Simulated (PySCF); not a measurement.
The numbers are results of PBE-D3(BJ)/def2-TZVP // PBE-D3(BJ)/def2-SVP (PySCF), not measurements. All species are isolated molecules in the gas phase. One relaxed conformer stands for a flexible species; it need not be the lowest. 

Reference species: [Cd(NH2)(Cl)] (neutral, multiplicity 1).

| Property | Value |
|---|---|
| mean distance from the central atom to its bonded neighbours | 2.164 Å |
| charge on the central atom (Mulliken) | 0.68 e |
| LUMO | -2.35 eV |

Changed species: [Cd(NH2)(N(CH3)2)] (Y = N(CH3)2; the reference has Y = Cl).

Task: Predict the effect on the mean distance from the central atom to its bonded neighbours, charge on the central atom (Mulliken) and LUMO.

Result: the mean distance from the central atom to its bonded neighbours falls by 0.147 Å, to 2.017 Å; the charge on the central atom (Mulliken) falls by 0.10 e, to 0.58 e; the LUMO goes up by 0.81 eV, to -1.54 eV.
